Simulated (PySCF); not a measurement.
From one molecule to another.

First species: C5H6F2.
SMILES: `CC1=CC(F)(F)C1`

Second species: C5H7NOSi.
SMILES: `C#CC(=C)NC(=O)[SiH3]`

Levels: B3LYP/def2-SVPD for dipole moment, HOMO energy, LUMO energy, HOMO–LUMO gap, static isotropic polarisability and electronic spatial extent ⟨r²⟩ about the centre of nuclear charge; TDDFT B3LYP/def2-SVPD for lowest singlet excitation; TDA B3LYP/def2-SVPD for lowest triplet excitation (Tamm–Dancoff); GFN2-xTB for rotational constant A and rotational constant C. Geometries: GFN2-xTB. Each species is one conformer at its optimised geometry, gas phase, non-relativistic unless stated; the electronic structure was computed with PySCF and density fitting.

Dipoles, sizes and rotational constants follow the conformer. The torsions of the flexible species, by atom-mapped SMILES:
- `[CH:1]#[C:2][C:3](=[CH2:4])[NH:5][C:6](=[O:7])[SiH3:8]`: C2–C3–N5–C6 180°, C3–N5–C6–O7 0°

Question: Which has the higher S1 energy?

Answer: The first: 6.99 eV against 4.23 eV, a difference of 2.76 eV.

Question: Which of the two has the higher HOMO–LUMO gap, and by how much?

Answer: The first: 7.12 eV against 5.23 eV, a difference of 1.89 eV.

Question: Which has the higher static isotropic polarisability?

Answer: The second: 102.2 au against 59.2 au, a difference of 43.0 au.

Question: Which of the two has the higher LUMO energy, and by how much?

Answer: The first: -0.52 eV against -1.52 eV, a difference of 1.00 eV.

Question: Which has the higher ⟨r²⟩?

Answer: The second: 1497 bohr² against 753 bohr², a difference of 744 bohr².

Question: Which of the two has the higher dipole moment, and by how much?

Answer: The first: 3.44 D against 3.16 D, a difference of 0.28 D.

Question: Which has the higher rotational constant A?

Answer: The first: 5.873 GHz against 3.449 GHz, a difference of 2.424 GHz.

Question: Which of the two has the higher T1 energy, and by how much?

Answer: The first: 4.42 eV against 3.23 eV, a difference of 1.19 eV.

On the first: The principal polarisabilities are 48.0, 58.7 and 71.0 au; their mean is the isotropic value. In wavenumbers S1 is 56400 cm⁻¹ (1 eV = 8065.54 cm⁻¹).

On the second: The polarisability is 15.14 Å³ as a volume (1 au = 0.148185 Å³), or 1.55 au for each of the 66 electrons. No computed singlet falls in the visible range (750 to 380 nm, 1.65 to 3.26 eV); S1 lies 0.97 eV above its blue end.

Of two timed runs behind this (TDDFT B3LYP/def2-SVPD; inputs of 13 to 15 atoms), the shorter took 31 s of wall time and the longer 84 s, on one thread of Arm Neoverse N1 or Arm Neoverse V1. The hosts were shared with other jobs.
